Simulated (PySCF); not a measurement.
These 2 structures share the formula C2H3Cl3InN. Level of theory: PBE0-D3(BJ)/def2-SVP geometry optimisation, gas phase, def2 core potentials past Kr (PySCF 2.14.0). One conformer each; no zero-point energy, no entropy. No frequencies were run at this level. Point groups hold within 0.08 Å.

Task: Order them by energy at this level, lowest first, and give relative energies in kJ/mol.
A. In(NCMe)Cl3 (`CC#[N]->[In]([Cl])([Cl])[Cl]`)
B. In(CNMe)Cl3, `C[N+]#[C-]->[In]([Cl])([Cl])[Cl]`

Result: A (0.0), B (83.6).

| SMILES | E (Eh) | E rel (kJ/mol) | dipole (D) | point group | A, B, C (MHz) |
| --- | --- | --- | --- | --- | --- |
| CC#[N]->[In]([Cl])([Cl])[Cl] | -1702.53084 | 0.0 | 9.31 | near C3v | 894.6, 606.1, 598.1 |
| C[N+]#[C-]->[In]([Cl])([Cl])[Cl] | -1702.49900 | 83.6 | 9.57 | near C3v | 895.2, 591.0, 583.5 |

Timing: of two timed runs behind this (PBE0-D3(BJ)/def2-SVP geometry optimisation; inputs of 10 atoms), the shorter needed 93 s of wall time and the longer 1.7 min, on one thread of AMD EPYC 9R14. The hosts were shared, so the times are rough.
